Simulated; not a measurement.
Reactions of CH4FNO2Si, SMILES `NC1(F)O[SiH2]O1`.

Computed with an electronic-structure code on PBE0-D4/def2-TZVP structures; ΔE is electronic, products minus reactants. CCSD(T)/CBS is the MP2 limit (def2-TZVPP, def2-QZVPP) plus CCSD(T) − MP2 in def2-TZVPP, frozen cores. This one scheme is used for every species, atoms too. DFT in def2-TZVPP. No spin–orbit coupling; open shells (•) take unrestricted orbitals. Spin–orbit coupling would lower the free atoms: a little for C, F, O, Si. Each species was taken in one conformer, which may not be the lowest.

```tsv
reaction	CCSD(T)/CBS(def2) (eV)
`NC1(F)O[SiH2]O1` + H₂ → `NC1O[SiH2]O1` + H–F	-0.50
`NC1(F)O[SiH2]O1` + H₂ → `FC1O[SiH2]O1` + NH₃	?
`NC1(F)O[SiH2]O1` → `O[Si@@H]1N[C@H](F)O1`	-1.24
`NC1(F)O[SiH2]O1` → C• + F• + 4 H• + N• + 2 O• + Si•	40.54
```

Question: Fill in the missing values. (Best estimate.)

Answer: Computed: `NC1(F)O[SiH2]O1` + H₂ → `FC1O[SiH2]O1` + NH₃: -0.46 eV.

Largest T1 diagnostic: 0.013, for `FC1O[SiH2]O1`.

Wall times of runs on species here: CCSD(T)/def2-TZVPP single point (7 runs), 0.1 s to 4.7 min each. They ran on 2 to 4 threads of various AMD EPYC, Arm Neoverse and Intel Xeon processors (where recorded). Some shared hosts; development build.
